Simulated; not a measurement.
Species: V2+. Configuration: [Ar] 3d3 (the NIST ground configuration).

Method: non-relativistic Kohn-Sham, SCAN, spin-unpolarised, spherical densities, point nucleus; meta-GGA in the generalised Kohn-Sham scheme; computed with a radial shooting solver on a logarithmic mesh with Libxc functionals.

Energy parts (eV):
part                      energy
total                 -25661.879
kinetic                25640.369
electron-nucleus      -60482.054
Hartree                10398.222
exchange-correlation   -1218.416

Orbitals (lengths in bohr, moments of r in powers of bohr; r(max) is where P^2 peaks):
\begin{tabular}{lrrrrr}
orbital & occ. & eigenvalue (eV) & <r^4> & r(max) & <r^2> \\ \hline
1s & 2 & -5363.595 & 0.00009339 & 0.04411 & 0.006036 \\
2s & 2 & -619.6518 & 0.02268 & 0.2576 & 0.1136 \\
2p & 6 & -523.9785 & 0.01772 & 0.2092 & 0.09294 \\
3s & 2 & -88.2228 & 1.785 & 0.8267 & 1.053 \\
3p & 6 & -61.7403 & 2.565 & 0.8493 & 1.217 \\
3d & 3 & -21.0723 & 11.44 & 0.8895 & 2.202 \\
\end{tabular}

The highest occupied level is 3d at -21.072 eV. Virial ratio -V/T = 2.00084. The density falls to 0.001 e/bohr^3 at r = 3.14 bohr. Summed over all electrons, <r^2> = 16.81 bohr^2, which gives a Langevin (diamagnetic) susceptibility term of -13.3 x 10^-6 cm^3/mol. For comparison, the ionisation energy in NIST's Atomic Spectra Database is 29.311 eV (measured). In exact Kohn-Sham theory the highest level is minus the ionisation energy, but local and semilocal functionals leave it too shallow, through self-interaction and a potential that decays too fast; potentials with the right tail come closer.

Beside tabulated values, note that spin-unpolarised runs miss the spin-polarisation part of the exchange energy of open shells.

Timing: the calculation behind this needed 0.07 s on one thread (processor not recorded).
